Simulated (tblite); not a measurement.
Species: C7H10OSi.
Numbering: `[CH:1]#[C:2][SiH2:3][O:4]/[CH:5]=[CH:6]/[CH2:7][CH:8]=[CH2:9]` (hydrogens: H10 on C1; H11, H12 on Si3; H13 on C5; H14 on C6; H15, H16 on C7; H17 on C8; H18, H19 on C9)

Computed with GFN2-xTB (tblite), gas phase: L-BFGS steps from a force-field or distance-geometry start until the largest atomic force falls under 0.01 eV/Å.

Step 1: E = -701.1298 eV
```
atom  x, y, z in Å  |  force x, y, z in eV/Å
C1      4.4054   -0.0090    0.2863    6.789   2.198   8.480
C2      3.7073   -0.2340   -0.5730   -6.517  -2.003  -7.940
Si3     2.5070   -0.6128   -1.9843   -0.521   0.664   0.811
O4      1.1044    0.3482   -1.7649    0.656  -1.575  -0.217
C5     -0.0082   -0.2220   -1.1800    0.203   0.250  -0.178
C6     -0.4824    0.1854   -0.0172   -0.083  -0.049  -0.148
C7     -1.6726   -0.4763    0.5960    0.013   0.076   0.106
C8     -2.8001    0.4897    0.8428    0.313  -0.271  -1.460
C9     -3.2106    0.6351    2.0635   -0.503   0.180   1.666
H10     5.0681    0.2045    1.1336   -0.762  -0.255  -1.054
H11     3.1725   -0.3891   -3.2687   -0.300   0.203   0.090
H12     2.0820   -2.0076   -1.7890    0.056   0.044  -0.092
H13    -0.5340   -1.0558   -1.6771    0.651   0.476  -0.141
H14    -0.0230    0.9916    0.5397   -0.036  -0.082  -0.097
H15    -1.3577   -0.8427    1.5787   -0.014  -0.136  -0.045
H16    -1.9996   -1.3479    0.0139    0.028   0.298  -0.102
H17    -3.2562    1.0301    0.0081    0.350  -0.306   0.207
H18    -2.6937    0.0436    2.8237   -0.531   0.458   0.077
H19    -4.0185    1.2934    2.3604    0.207  -0.168   0.036
```

Step 2: E = -701.5513 eV
```
atom  x, y, z in Å  |  force x, y, z in eV/Å
C1      4.4350    0.0007    0.3239   -1.071  -0.325  -1.254
C2      3.6860   -0.2397   -0.5990    0.432   0.252   0.634
Si3     2.4882   -0.6050   -1.9828   -0.096   0.185   0.358
O4      1.1108    0.3230   -1.7656    0.520  -0.881  -0.319
C5      0.0008   -0.2131   -1.1834   -0.308  -0.174  -0.033
C6     -0.4794    0.1871   -0.0207   -0.279  -0.176  -0.055
C7     -1.6750   -0.4815    0.6000    0.194   0.472  -0.137
C8     -2.8018    0.4875    0.8463    0.389  -0.286  -1.659
C9     -3.2148    0.6394    2.0630   -0.247  -0.081   1.824
H10     5.0623    0.2024    1.1253    0.392   0.109   0.419
H11     3.1695   -0.3867   -3.2685   -0.389   0.200   0.173
H12     2.0827   -2.0068   -1.7903    0.048   0.027  -0.105
H13    -0.5267   -1.0514   -1.6798    0.640   0.511  -0.096
H14    -0.0243    0.9891    0.5373    0.026   0.027  -0.005
H15    -1.3588   -0.8432    1.5762    0.050  -0.208   0.118
H16    -1.9982   -1.3422    0.0136   -0.039   0.118  -0.188
H17    -3.2531    1.0278    0.0082    0.343  -0.315   0.217
H18    -2.6983    0.0471    2.8277   -0.557   0.491   0.011
H19    -4.0145    1.2899    2.3610   -0.047   0.052   0.099
```

Step 3: E = -701.5982 eV
```
atom  x, y, z in Å  |  force x, y, z in eV/Å
C1      4.4295   -0.0008    0.3182   -0.407  -0.110  -0.424
C2      3.6835   -0.2389   -0.6006    0.192   0.173   0.340
Si3     2.4860   -0.6016   -1.9770    0.080  -0.066   0.168
O4      1.1185    0.3091   -1.7701    0.078  -0.641  -0.150
C5     -0.0029   -0.2150   -1.1841    0.008   0.043  -0.022
C6     -0.4832    0.1847   -0.0216    0.039   0.058  -0.087
C7     -1.6724   -0.4753    0.5984    0.119   0.010  -0.105
C8     -2.7964    0.4834    0.8228   -0.470  -0.032   1.802
C9     -3.2187    0.6386    2.0890    0.533  -0.182  -1.612
H10     5.0664    0.2035    1.1294    0.064   0.002  -0.001
H11     3.1639   -0.3837   -3.2661   -0.386   0.198   0.189
H12     2.0834   -2.0064   -1.7918    0.068   0.020  -0.097
H13    -0.5173   -1.0440   -1.6813    0.440   0.254  -0.217
H14    -0.0241    0.9893    0.5371   -0.019  -0.058  -0.068
H15    -1.3581   -0.8461    1.5776   -0.007  -0.108  -0.014
H16    -1.9987   -1.3402    0.0110    0.026   0.169  -0.139
H17    -3.2481    1.0233    0.0113    0.112  -0.049  -0.213
H18    -2.7064    0.0542    2.8280   -0.239   0.136   0.457
H19    -4.0148    1.2903    2.3624   -0.229   0.182   0.192
```

Step 4: E = -701.6467 eV
```
atom  x, y, z in Å  |  force x, y, z in eV/Å
C1      4.4266   -0.0014    0.3159   -0.044   0.007   0.023
C2      3.6827   -0.2374   -0.6000   -0.039   0.096   0.061
Si3     2.4837   -0.6003   -1.9733    0.303  -0.253   0.091
O4      1.1226    0.2947   -1.7731   -0.138  -0.341  -0.096
C5     -0.0028   -0.2140   -1.1850    0.076   0.061  -0.008
C6     -0.4836    0.1848   -0.0233    0.057   0.118  -0.051
C7     -1.6707   -0.4739    0.5973    0.029  -0.027   0.001
C8     -2.7997    0.4815    0.8345   -0.091  -0.077   0.460
C9     -3.2150    0.6370    2.0804   -0.051   0.101  -0.345
H10     5.0678    0.2037    1.1297   -0.041  -0.032  -0.134
H11     3.1577   -0.3804   -3.2633   -0.374   0.201   0.179
H12     2.0844   -2.0060   -1.7934    0.081  -0.010  -0.087
H13    -0.5088   -1.0385   -1.6844    0.302   0.105  -0.266
H14    -0.0244    0.9885    0.5360   -0.006  -0.045  -0.061
H15    -1.3582   -0.8483    1.5776    0.012  -0.099  -0.060
H16    -1.9984   -1.3371    0.0087    0.015   0.167  -0.137
H17    -3.2450    1.0210    0.0100    0.161  -0.133  -0.039
H18    -2.7121    0.0583    2.8334   -0.223   0.137   0.391
H19    -4.0168    1.2919    2.3649   -0.029   0.022   0.079
```

Question: Estimate the geometry and energy of step 5. (The exact step hangs on the optimiser's Hessian estimate; all steps are aligned on step 4, rigid shifts and turns removed.)

Answer: E = -701.6781 eV, largest force 0.539 eV/Å
```
atom  x, y, z in Å  |  force x, y, z in eV/Å
C1      4.4240   -0.0016    0.3153    0.146   0.066   0.246
C2      3.6809   -0.2342   -0.5987   -0.154   0.041  -0.087
Si3     2.4865   -0.6037   -1.9685    0.335  -0.327   0.048
O4      1.1237    0.2746   -1.7777   -0.098   0.005  -0.111
C5     -0.0008   -0.2114   -1.1861    0.028  -0.016   0.025
C6     -0.4830    0.1872   -0.0258   -0.010   0.069  -0.020
C7     -1.6690   -0.4731    0.5970    0.004  -0.010   0.045
C8     -2.8018    0.4776    0.8435    0.147  -0.079  -0.332
C9     -3.2164    0.6392    2.0763   -0.221   0.097   0.482
H10     5.0680    0.2032    1.1272   -0.047  -0.029  -0.133
H11     3.1450   -0.3735   -3.2575   -0.307   0.211   0.092
H12     2.0869   -2.0058   -1.7966    0.091  -0.102  -0.066
H13    -0.4954   -1.0315   -1.6924    0.122  -0.046  -0.272
H14    -0.0247    0.9869    0.5338    0.045   0.038  -0.008
H15    -1.3579   -0.8522    1.5763    0.038  -0.099  -0.072
H16    -1.9979   -1.3308    0.0040    0.001   0.124  -0.148
H17    -3.2384    1.0156    0.0095    0.151  -0.154   0.036
H18    -2.7220    0.0653    2.8450   -0.234   0.172   0.257
H19    -4.0177    1.2926    2.3680   -0.039   0.038   0.019
```

The energy changes by -0.0314 eV. The first-order estimate −F·Δx gives -0.0441 eV and the mean of the old and new forces, exact on a quadratic surface, -0.0313 eV. The step makes an angle of 27° with the force vector and moves no atom by more than 0.021 Å.

The cost below is that of the whole relaxation. The run took 4.8 s on Intel Xeon at 2.70 GHz, one thread, no GPU, shared host with 64 logical CPUs at a one-minute load of 60.
